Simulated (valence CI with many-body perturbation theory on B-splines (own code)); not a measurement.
Results of a calculation; reference values are marked as such.
**Ladder of approximations for Es XXXIV**

Method: relativistic CI+MBPT: six valence electrons over a frozen Dirac-Fock core [Kr] 4d10 4f14, a basis of 9 s, 9 p, 8 d, 6 f, 3 g, 1 h functions for each j, with the one-electron correlation potential Σ1, the two-electron term Σ2, the three-electron term Σ3, Breit, model QED; selected CI, second order for the rest, scaled by the run's own slope (own B-spline code, finite nucleus).

The last digits are not significant, and no measured levels were compared; by estimate large intervals hold to a few tenths of a per cent, small ones and those within an open d or f shell to about a per cent. Among the levels kept, up to 310 cm⁻¹ of a level comes from second order outside the variational space, and about a tenth of that is noise between levels of different J, which matters for small intervals. The list stops below the first excitations out of the core.

Each rung adds one term. CI alone is the Dirac-Coulomb CI over the frozen core; QED comes last and gives the full result, which names the levels. Energies are above (5s^2 5p1/2^2 5p3/2^2) J=2 on the same rung, in cm⁻¹.

Levels are named by their leading jj configuration (3d3/2^4 stands for four electrons in 3d with j = 3/2), which in mixed levels can hold well under half, so a name can repeat and another be missing.

```csv
Level,CI alone
(5s^2 5p1/2^2 5p3/2^2) J=0,52056
(5s^2 5p1/2 5p3/2^3) J=1,893592
(5s^2 5p1/2 5p3/2^3) J=2,918943
(5s^2 5p1/2^2 5p3/2 5d3/2) J=2,1006950
(5s^2 5p1/2^2 5p3/2 5d3/2) J=0,1022490
(5s^2 5p1/2^2 5p3/2 5d3/2) J=1,1027140
(5s^2 5p1/2^2 5p3/2 5d3/2) J=3,1029410
(5s^2 5p1/2^2 5p3/2 5d5/2) J=4,1176510
(5s^2 5p1/2^2 5p3/2 5d5/2) J=2,1197850
(5s^2 5p1/2^2 5p3/2 5d5/2) J=3,1263810
(5s^2 5p1/2^2 5p3/2 5d5/2) J=1,1281970
(5s 5p1/2^2 5p3/2^3) J=2,1579630
(5s 5p1/2^2 5p3/2^3) J=1,1653030
```

(1) What do these energies become with core correlation, Breit and QED?

(2) How does the ionisation energy move along the ladder, and which term matters most?

Results:

(1) (5s^2 5p1/2^2 5p3/2^2) J=0 50380 (-1677); (5s^2 5p1/2 5p3/2^3) J=1 896623 (+3031); (5s^2 5p1/2 5p3/2^3) J=2 920969 (+2026); (5s^2 5p1/2^2 5p3/2 5d3/2) J=2 1007030 (+75); (5s^2 5p1/2^2 5p3/2 5d3/2) J=0 1022050 (-437); (5s^2 5p1/2^2 5p3/2 5d3/2) J=1 1026090 (-1051); (5s^2 5p1/2^2 5p3/2 5d3/2) J=3 1028970 (-442); (5s^2 5p1/2^2 5p3/2 5d5/2) J=4 1176010 (-501); (5s^2 5p1/2^2 5p3/2 5d5/2) J=2 1195430 (-2421); (5s^2 5p1/2^2 5p3/2 5d5/2) J=3 1254920 (-8881); (5s^2 5p1/2^2 5p3/2 5d5/2) J=1 1274900 (-7062); (5s 5p1/2^2 5p3/2^3) J=2 1578370 (-1260); (5s 5p1/2^2 5p3/2^3) J=1 1646640 (-6384).

(2) CI alone 1130.9, + Σ1 1133.1, + Σ2 1134.2, + Σ3 1133.9, + Breit 1133.0, + QED 1132.9 eV. The largest step is Σ1, 2.2 eV. NIST lists 1140 ± 60 eV (theoretical).

Cost: the calculation behind this took 6.9 min of wall time on one thread of Intel Xeon at 2.3 GHz. The host was shared, so the time is rough.
